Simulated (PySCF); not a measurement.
# Cd(OH)2: computed shieldings and shifts

Cd(OH)2, CdH2O2, point group C2h.

Cartesian coordinates in Å; atom numbers follow the order of the lines, from 1:
```xyz
5

Cd    0.004   -0.004    0.002
O    -0.007    0.044    1.961
H    -0.401    0.859    2.292
O    -0.001   -0.046   -1.957
H     0.405   -0.852   -2.298
```

GIAO calculations in PySCF on the PBE0-D3(BJ)/def2-SVP structure: isolated species, scalar relativity only through the core potential, equivalent atoms averaged; basis pcSseg-1 (def2-TZVP on Cd).

(1) Give the isotropic shieldings (ppm) with PBE0, wB97X-D.

(2) And the chemical shifts, against references computed in the same way?

(3) Which part of the shielding of O2/O4 depends on the functional?

Results:

(1) 
| atoms | environment | PBE0 | wB97X-D |
| --- | --- | --- | --- |
| O2/O4 | oxygen bonded to Cd, H | 347.3 | 354.9 |
| H3/H5 | hydrogen on an oxygen bonded to Cd | 30.85 | 31.07 |
| HOMO–LUMO gap (eV) | – | 6.39 | 10.06 |

(2) 
| atoms | nucleus, reference | PBE0 | wB97X-D |
| --- | --- | --- | --- |
| O2/O4 | 17O, H2O | -12.8 | -21.7 |
| H3/H5 | 1H, TMS | 0.42 | 0.31 |

(3) Diamagnetic: PBE0 386, wB97X-D 386 ppm; paramagnetic: PBE0 -38, wB97X-D -31 ppm. The diamagnetic part, set mainly by inner electrons, hardly moves; the paramagnetic part goes with low-lying magnetically allowed excitations and carries the spread.

Cd is described by an effective core potential, so it has no shielding of its own here; spin–orbit effects on the atoms bonded to it, which can be large, are absent, and the values of these neighbours are rough. Experimental scales use liquid or dissolved standards, which lie at an offset from isolated H2O (liquid H2O: subtract about 36 ppm).

Wall time of the runs with 5 atoms in the input: PBE0/pcSseg-1 Cd:def2-TZVP NMR shielding, 6.7 s; wB97X-D/pcSseg-1 Cd:def2-TZVP NMR shielding, 9.5 s. They ran on one thread (processor not recorded). Each time covers all that its run computed.
